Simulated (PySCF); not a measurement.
Calculated NMR parameters of OCc1ccco1

```yaml
Formula: C5H6O2
SMILES: OCc1ccco1
InChI: InChI=1S/C5H6O2/c6-4-5-2-1-3-7-5/h1-3,6H,4H2
Point_group_of_the_computed_structure: C1
Degrees_of_unsaturation: 3
Carbon_signals: 5
Proton_signals: 5
```

Molfile (atoms numbered from 1):
```
C5H6O2
     RDKit          3D

 13 13  0  0  0  0  0  0  0  0999 V2000
   -2.4077    0.0574   -0.8714 O   0  0  0  0  0  0  0  0  0  0  0  0
   -1.6952   -0.3377    0.2800 C   0  0  0  0  0  0  0  0  0  0  0  0
   -0.2217   -0.1148    0.1516 C   0  0  0  0  0  0  0  0  0  0  0  0
    0.8347   -0.9747    0.1072 C   0  0  0  0  0  0  0  0  0  0  0  0
    1.9939   -0.1728   -0.0382 C   0  0  0  0  0  0  0  0  0  0  0  0
    1.5555    1.1123   -0.0780 C   0  0  0  0  0  0  0  0  0  0  0  0
    0.2174    1.1609    0.0371 O   0  0  0  0  0  0  0  0  0  0  0  0
   -2.1917    0.9781   -1.0606 H   0  0  0  0  0  0  0  0  0  0  0  0
   -2.0720    0.2034    1.1626 H   0  0  0  0  0  0  0  0  0  0  0  0
   -1.8908   -1.4035    0.4083 H   0  0  0  0  0  0  0  0  0  0  0  0
    0.7954   -2.0423    0.1720 H   0  0  0  0  0  0  0  0  0  0  0  0
    3.0071   -0.5119   -0.1052 H   0  0  0  0  0  0  0  0  0  0  0  0
    2.0708    2.0461   -0.1831 H   0  0  0  0  0  0  0  0  0  0  0  0
  1  2  1  0
  2  3  1  0
  3  4  2  0
  4  5  1  0
  5  6  2  0
  6  7  1  0
  7  3  1  0
  1  8  1  0
  2  9  1  0
  2 10  1  0
  4 11  1  0
  5 12  1  0
  6 13  1  0
M  END
```

- PBE0/pcSseg-1 with gauge-including orbitals
- structure optimised with GFN2-xTB
- code: PySCF 2.14
- a single conformation, no relativistic terms, fast rotation and ring inversion assumed for equivalent nuclei, in vacuum

Scale: TMS for ¹H (σ = 31.72 ppm) and ¹³C (σ = 186.93 ppm); ¹⁷O (σ = 336.08 ppm) vs H2O (reference shieldings calculated alike).

| carbon | δC, type | δH (multiplicity) | HMBC from (2–3 bonds) | span of the C tensor (ppm) |
| --- | --- | --- | --- | --- |
| C2 | 63.3, CH2 | 4.91 (s) | H11 | 55 |
| C3 | 161.4, C | – | H13, H12, H11, H9/H10 | 151 |
| C4 | 114.7, CH | 6.53 (m) | H13, H12, H9/H10 | 167 |
| C5 | 117.5, CH | 6.62 (m) | H13, H11 | 181 |
| C6 | 146.9, CH | 7.51 (m) | H12, H11 | 148 |

Other nuclei:
```
atoms  nucleus                    environment  δ (ppm)  σ (ppm)
   H8       ¹H  hydrogen on an alcohol oxygen     0.80    30.92
   O7      ¹⁷O           aromatic ring oxygen    298.0     38.1
   O1      ¹⁷O                 alcohol oxygen     42.0    294.1
```

1. Carbon types of the structure: 1 × C, 3 × CH, 1 × CH2, leaving 1 H on heteroatoms.
2. δC 161.4: substituted aromatic carbon next to the ring oxygen.
3. δC 146.9: aromatic CH next to the ring oxygen.
4. δC 117.5, 114.7: aromatic CH.
5. δC 63.3: sp3 CH2 bonded to O, on an aromatic ring; deshielded by the electronegative neighbour.
6. δH 6.62, 6.53: hydrogen on an aromatic CH; the ring current deshields protons in the ring plane.

OH/NH shifts are gas-phase values; hydrogen bonding in solution moves them, usually downfield. Shifts are as computed. Against solution values, carbons near 30 ppm lie about +3 ppm off and those near 130 ppm about +5 ppm. Of 1211 compounds with measured shifts, 218 miss one by over three times the rms of a fit or turn the order of signals round; such compounds aren't used in these exercises. Unscaled 17O shifts of doubly bonded oxygen tend to come out too high, by tens of ppm or more. Experimental scales use liquid or dissolved standards, which lie at an offset from isolated H2O (liquid H2O: subtract about 36 ppm). No couplings were computed; multiplicities are counted from neighbouring protons, with m where these are inequivalent, close in shift, in a saturated or five-membered ring or joined by F or P, and br s for small geminal =CH2 splittings.

Timing: the PBE0/pcSseg-1 NMR shielding run behind this (13 atoms in its input) took 14 s on one thread (processor not recorded).
